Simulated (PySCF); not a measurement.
A survey of ¹⁷O NMR shifts

- σ from GIAO-PBE0/pcSseg-1
- GFN2-xTB structure
- run in PySCF 2.14.0 with density-fitted response routines
- rapidly exchanging positions averaged, single conformer, gas phase, non-relativistic Hamiltonian

Shieldings were converted by a linear fit to measured shifts: ¹⁷O (scatter 10.7 ppm rms, 12.2 ppm with the 3 outliers that the fit left out vs liquid water, solution or neat liquid). A few per cent of atoms miss by over 2 rms, more outside the fitted compound classes.

(1) Give the ¹⁷O shifts of `C=C1[C@@H](C[SiH3])[C@H]1O`, `CCO[Si](F)(F)F`, `O[SiH2]CC(F)(F)F`.

(2) Order these by ¹⁷O shift, lowest first.
A. CO[C@@H](F)CCC([SiH3])[SiH3]
B. C=C[C@@H](C=O)C[SiH3]
C. C=C1[SiH2][C@H]1COC

## Answers

(1) 
```json
{"compound": "C=C1[C@@H](C[SiH3])[C@H]1O", "environment": "alcohol oxygen", "δ (ppm)": "-10.5"}
{"compound": "CCO[Si](F)(F)F", "environment": "oxygen bonded to C, Si", "δ (ppm)": "1.8"}
{"compound": "O[SiH2]CC(F)(F)F", "environment": "oxygen bonded to Si, H", "δ (ppm)": "-21.5"}
```

(2) C (3.7 ppm, ether oxygen), A (36.5 ppm, ether oxygen), B (593.5 ppm, aldehyde oxygen).

Timing: 6 timed runs behind this (PBE0/pcSseg-1 NMR shielding; inputs of 12 to 24 atoms) took 21 s to 2.4 min of wall time each (median 48 s), on one thread of various Arm Neoverse and Intel Xeon processors. The hosts were shared with other jobs, which can slow a run.
